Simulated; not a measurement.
A set of 12 reactions (atomization), with CCSD(T)/CBS values in kJ/mol:

| reaction | ΔE |
| --- | --- |
| `ClC1C[SiH2][SiH2]1` → 2 C• + Cl• + 7 H• + 2 Si• | 4063.4 |
| `F[Si@H]1[O][Ge@H]1[SiH3]` → F• + Ge• + 5 H• + O• + 2 Si• | 3267.8 |
| `O=C=NBCl` → B• + C• + Cl• + H• + N• + O• | 2684.8 |
| `O[SiH](Cl)[Si](O)(Cl)Cl` → 3 Cl• + 3 H• + 2 O• + 2 Si• | 3637.2 |
| `OB(F)[SiH2][SiH3]` → B• + F• + 6 H• + O• + 2 Si• | 3833.4 |
| `FC1[CH2][SnH2][CH2]1` → 3 C• + F• + 7 H• + Sn• | 4283.7 |
| `FC(F)N[SiH3]` → C• + 2 F• + 5 H• + N• + Si• | 3503.6 |
| `O=CC1([SiH3])O[SiH2]1` → 2 C• + 6 H• + 2 O• + 2 Si• | 4440.3 |
| `NCSP` → C• + 6 H• + N• + P• + S• | 3238.0 |
| `N#C[Si](Cl)(C#N)C#N` → 3 C• + Cl• + 3 N• + Si• | 3961.7 |
| `C=CN1C=C1` → 4 C• + 5 H• + N• | 4069.4 |
| `[Cl][Ga-]1([Cl])[O]C=CC=[O+]1` → 3 C• + 2 Cl• + Ga• + 3 H• + 2 O• | 4637.2 |

Gas-phase electronic energies from the program, PBE0-D4/def2-TZVP geometries. CCSD(T)/CBS is the MP2 limit (def2-TZVPP, def2-QZVPP) plus CCSD(T) − MP2 in def2-TZVPP, frozen cores. This one scheme is used for every species, atoms too. DFT in def2-TZVPP. B3LYP here is the variant with VWN-RPA as its local correlation; programs differ in this. No spin–orbit coupling; open shells (•) take unrestricted orbitals. Spin–orbit coupling would lower the free atoms: a little for B, C, Cl, F, O, S, Si; clearly for Ga, Ge; strongly for Sn. def2 core potentials past Kr. Bonds to Ga, Ge, Sn are less sure, by a few kJ/mol each and by 10 to 20 or more in all where they break to atoms, as the def2 sets lack core-valence functions. Scalar relativity is left out up to krypton. One conformer a species, not always the lowest.

Give the mean, mean absolute and largest difference (level minus CCSD(T)/CBS, kJ/mol) for: r2SCAN-D4, ωB97X-V, ωB97M-V, PBE, PBE0, B3LYP, HF/def2-TZVPP, SCS-MP2/def2-TZVPP, CCSD/def2-TZVPP, CCSD(T)/def2-TZVPP, HF/def2-QZVPP, MP2/def2-QZVPP, HF/CBS(def2), MP2/CBS(def2). (Estimate.)

Computed: 
| level | mean | mean absolute | largest |
| --- | --- | --- | --- |
| r2SCAN-D4 | 15.4 | 19.7 | 66.0 |
| ωB97X-V | 20.6 | 20.6 | 38.2 |
| ωB97M-V | 14.2 | 21.2 | 46.6 |
| PBE | 74.2 | 81.6 | 205.8 |
| PBE0 | -15.4 | 38.4 | -92.6 |
| B3LYP | -51.5 | 55.3 | -131.1 |
| HF/def2-TZVPP | -1129.7 | 1129.7 | -1462.4 |
| SCS-MP2/def2-TZVPP | -49.8 | 54.9 | -89.0 |
| CCSD/def2-TZVPP | -187.1 | 187.1 | -276.8 |
| CCSD(T)/def2-TZVPP | -112.6 | 112.6 | -145.1 |
| HF/def2-QZVPP | -1123.5 | 1123.5 | -1454.8 |
| MP2/def2-QZVPP | 50.1 | 56.3 | 171.5 |
| HF/CBS(def2) | -1122.6 | 1122.6 | -1453.8 |
| MP2/CBS(def2) | 95.9 | 95.9 | 230.6 |

The largest T1 diagnostic in the set is 0.016, for `O=CC1([SiH3])O[SiH2]1` (customary mark 0.02).

CCSD(T)/CBS is a level of theory with its own doubt, and the functionals carry their triple-zeta basis error, so these figures describe this set and don't rank the functionals.

Wall times of runs on species here (6 to 12 atoms): PBE0-D4/def2-TZVPP single point (12 runs), 1.3 to 20 s each on 2 to 4 threads, plus one NVIDIA H100 GPU for 2 of the runs; wB97X-V/def2-TZVPP single point (12 runs), 2.4 to 36 s each on 2 to 4 threads, plus one NVIDIA H100 GPU for 2 of the runs; MP2/def2-QZVPP single point (12 runs), 3.4 s to 2.6 min each on 2 to 4 threads, plus one NVIDIA H100 GPU for 2 of the runs; PBE0-D4/def2-TZVP vibrational analysis (6 runs), 47 s to 3.6 min each on 2 to 4 threads, plus one NVIDIA H100 GPU for one of the runs. They ran on various AMD EPYC, Arm Neoverse and Intel Xeon processors (where recorded). Some hosts and some GPUs were shared with other jobs. The program was a development build.
